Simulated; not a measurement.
Values are calculated unless marked as measured or tabulated.
Rf2+, 102 electrons, occupied as [Rn] 5f14 7s1 7d1 (not the ground configuration).

Code: a radial shooting solver on a logarithmic mesh with Libxc functionals. Model: scalar-relativistic Kohn-Sham, BLYP, spin-polarised, spherical densities, point nucleus; open shells are filled with parallel spins first (spin-orbit coupling, left out, can overturn this in heavy ions).

Energy parts (eV):
part                       energy
total                 -1048321.00
kinetic                1322847.26
electron-nucleus      -2734586.75
Hartree                 379587.87
exchange-correlation    -16169.38

Orbitals (lengths in bohr, moments of r in powers of bohr):
[
 {"orbital": "1s up", "occ.": "1", "eigenvalue (eV)": "-158351.8", "<r^2>": "0.0001797"},
 {"orbital": "1s down", "occ.": "1", "eigenvalue (eV)": "-158351.8", "<r^2>": "0.0001797"},
 {"orbital": "2s up", "occ.": "1", "eigenvalue (eV)": "-31135.66", "<r^2>": "0.002643"},
 {"orbital": "2s down", "occ.": "1", "eigenvalue (eV)": "-31135.64", "<r^2>": "0.002643"},
 {"orbital": "2p up", "occ.": "3", "eigenvalue (eV)": "-24433.86", "<r^2>": "0.002577"},
 {"orbital": "2p down", "occ.": "3", "eigenvalue (eV)": "-24433.84", "<r^2>": "0.002577"},
 {"orbital": "3s up", "occ.": "1", "eigenvalue (eV)": "-8173.020", "<r^2>": "0.01705"},
 {"orbital": "3s down", "occ.": "1", "eigenvalue (eV)": "-8173.012", "<r^2>": "0.01705"},
 {"orbital": "3p up", "occ.": "3", "eigenvalue (eV)": "-6365.371", "<r^2>": "0.01949"},
 {"orbital": "3p down", "occ.": "3", "eigenvalue (eV)": "-6365.363", "<r^2>": "0.01949"},
 {"orbital": "3d up", "occ.": "5", "eigenvalue (eV)": "-5111.547", "<r^2>": "0.01645"},
 {"orbital": "3d down", "occ.": "5", "eigenvalue (eV)": "-5111.538", "<r^2>": "0.01645"},
 {"orbital": "4s up", "occ.": "1", "eigenvalue (eV)": "-2243.619", "<r^2>": "0.07683"},
 {"orbital": "4s down", "occ.": "1", "eigenvalue (eV)": "-2243.605", "<r^2>": "0.07683"},
 {"orbital": "4p up", "occ.": "3", "eigenvalue (eV)": "-1657.791", "<r^2>": "0.09388"},
 {"orbital": "4p down", "occ.": "3", "eigenvalue (eV)": "-1657.775", "<r^2>": "0.09388"},
 {"orbital": "4d up", "occ.": "5", "eigenvalue (eV)": "-1179.951", "<r^2>": "0.1013"},
 {"orbital": "4d down", "occ.": "5", "eigenvalue (eV)": "-1179.933", "<r^2>": "0.1013"},
 {"orbital": "4f up", "occ.": "7", "eigenvalue (eV)": "-709.3417", "<r^2>": "0.09408"},
 {"orbital": "4f down", "occ.": "7", "eigenvalue (eV)": "-709.3255", "<r^2>": "0.09408"},
 {"orbital": "5s up", "occ.": "1", "eigenvalue (eV)": "-548.8489", "<r^2>": "0.3070"},
 {"orbital": "5s down", "occ.": "1", "eigenvalue (eV)": "-548.8248", "<r^2>": "0.3070"},
 {"orbital": "5p up", "occ.": "3", "eigenvalue (eV)": "-358.8860", "<r^2>": "0.4037"},
 {"orbital": "5p down", "occ.": "3", "eigenvalue (eV)": "-358.8615", "<r^2>": "0.4037"},
 {"orbital": "5d up", "occ.": "5", "eigenvalue (eV)": "-191.9324", "<r^2>": "0.5376"},
 {"orbital": "5d down", "occ.": "5", "eigenvalue (eV)": "-191.8980", "<r^2>": "0.5375"},
 {"orbital": "5f up", "occ.": "7", "eigenvalue (eV)": "-39.9676", "<r^2>": "1.051"},
 {"orbital": "5f down", "occ.": "7", "eigenvalue (eV)": "-39.8846", "<r^2>": "1.046"},
 {"orbital": "6s up", "occ.": "1", "eigenvalue (eV)": "-100.3081", "<r^2>": "1.440"},
 {"orbital": "6s down", "occ.": "1", "eigenvalue (eV)": "-100.1966", "<r^2>": "1.437"},
 {"orbital": "6p up", "occ.": "3", "eigenvalue (eV)": "-55.6412", "<r^2>": "2.328"},
 {"orbital": "6p down", "occ.": "3", "eigenvalue (eV)": "-55.4095", "<r^2>": "2.314"},
 {"orbital": "7s up", "occ.": "1", "eigenvalue (eV)": "-23.3715", "<r^2>": "8.378"},
 {"orbital": "7s down", "occ.": "0", "eigenvalue (eV)": "-22.7672", "<r^2>": "8.321"},
 {"orbital": "7d up", "occ.": "1", "eigenvalue (eV)": "-8.1581", "<r^2>": "32.83"}
]

The highest occupied level is 7d up at -8.158 eV. The configuration is held as typed, so some empty levels lie below it. Spin moment in Bohr magnetons: 2.

Timing: the calculation behind this took 0.46 s of wall time on one thread (processor not recorded).
